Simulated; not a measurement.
Coupled-cluster diagnostics for Cu(pzH)(SiH3) (C₃H₇CuN₂Si).

Geometry of the singlet (r2SCAN-D4/def2-SVP):

```tsv
atom	x (Å)	y (Å)	z (Å)
C1	0.5887	1.6707	0.3999
C2	0.5124	2.2066	1.6989
C3	-0.0706	1.2062	2.4640
Cu4	-0.0869	-0.8194	-1.0857
N5	0.0884	0.4275	0.3701
N6	-0.3045	0.1670	1.6301
Si7	-0.3230	-2.3263	-2.7371
H8	0.9786	2.1166	-0.5143
H9	0.8365	3.1882	2.0365
H10	-0.3312	1.1565	3.5197
H11	-0.7208	-0.7345	1.8402
H12	0.2060	-1.8823	-4.0798
H13	-1.7466	-2.7308	-3.0374
H14	0.3730	-3.6461	-2.5050
```

Correlated methods freeze 19 core orbitals.

Q: Estimate the CCSD(T) correlation energy, the shares of MP2 and (T), T1 and the reference's ⟨S²⟩ for: charge 0, singlet, own geometry in def2-SVP; and the rough time on 4 threads of Arm Neoverse N1 on a shared host.

A: 
```
                          state     basis  correlation (eV)  MP2 share (%)  (T) share (%)     T1  ⟨S²⟩ (pure)  wall time
charge 0, singlet, own geometry  def2-SVP           -33.377           95.4            4.2  0.019  0.00 (0.00)       70 s
```
Customary marks for T1 are 0.02 (closed shells), 0.045 (open shells) and about 0.05 (3d metals). T1 stays under 0.02 throughout.
